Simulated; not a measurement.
Species: Ho3+. Configuration: [Xe] 4f10.

All-electron calculation, scalar-relativistic Kohn-Sham, PBEsol, spin-unpolarised, spherical densities, finite nucleus; Fermi nuclear charge, rms radius 5.2022 fm. Program: a radial shooting solver on a logarithmic mesh with Libxc functionals.

Energy parts (Ry):
total: -25218.8893
kinetic: 27267.0753
electron-nucleus: -61655.2221
Hartree: 9699.4649
exchange-correlation: -530.2074

Orbitals (lengths in bohr, moments of r in powers of bohr; <r^-3> diverges for s and p1/2):
orbital,occ.,eigenvalue (Ry),<r^2>,<r^-3>,<r>
1s,2,-4079.015,0.0005886,-,0.02075
2s,2,-684.3571,0.009175,-,0.08813
2p,6,-606.7113,0.007443,13540,0.07808
3s,2,-154.7571,0.06043,-,0.2300
3p,6,-131.0233,0.06075,2898,0.2290
3d,10,-100.8679,0.05075,386.4,0.2079
4s,2,-32.50477,0.3035,-,0.5185
4p,6,-24.68298,0.3436,654.5,0.5495
4d,10,-14.11064,0.4105,73.32,0.5948
5s,2,-5.89317,1.757,-,1.251
5p,6,-4.00938,2.390,89.54,1.454
4f,10,-2.58289,0.8010,10.45,0.7852
5d,0,-1.82871,5.027,5.208,2.089
6s,0,-1.70425,9.976,-,2.993
6p,0,-1.27986,14.20,15.32,3.567

The highest occupied level is 4f at -35.142 eV. The density falls to 0.001 e/bohr^3 at r = 3.15 bohr. Summed over all electrons, <r^2> = 33.70 bohr^2, which gives a Langevin (diamagnetic) susceptibility term of -26.7 x 10^-6 cm^3/mol. The electron density at the nucleus is 8.462e+05 e/bohr^3 (large components only).

Run on one thread of a shared host, so times are rough (Arm Neoverse V2): 0.14 s of CPU time, 0.14 s wall, 14 iterations on 2259 mesh points.
